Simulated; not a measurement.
Species: Am28+. Configuration: [Kr] 4d10 4f14 5s2 5p5. Method: scalar-relativistic Kohn-Sham, BLYP, spin-polarised, spherical densities, finite nucleus; open shells are filled with parallel spins first (spin-orbit coupling, left out, can overturn this in heavy ions); Fermi nuclear charge, rms radius 5.9048 fm; computed with a radial shooting solver on a logarithmic mesh with Libxc functionals.

Unscreened Slater integrals over Kohn-Sham orbitals (cm^-1). They are taken over the spin-up orbitals.

integral,value
"F0(5p,5p)",305290
"F2(5p,5p)",164620
"F0(5p,5s)",317860
"G1(5p,5s)",211260
"F0(5p,4f)",372490
"F2(5p,4f)",123080
"G2(5p,4f)",37542
"G4(5p,4f)",35284
"F0(5s,5s)",333080
"F0(5s,4f)",399140
"G3(5s,4f)",46615
"F0(4f,4f)",611400
"F2(4f,4f)",318730
"F4(4f,4f)",206650
"F6(4f,4f)",150750

Derived for the open shells (J is the average intra-shell exchange parameter used in DFT+U). 5p: J = F2/5 = 32920 cm^-1.

Time and hardware: the run behind this needed 0.33 s (wall time) on one thread (processor not recorded).
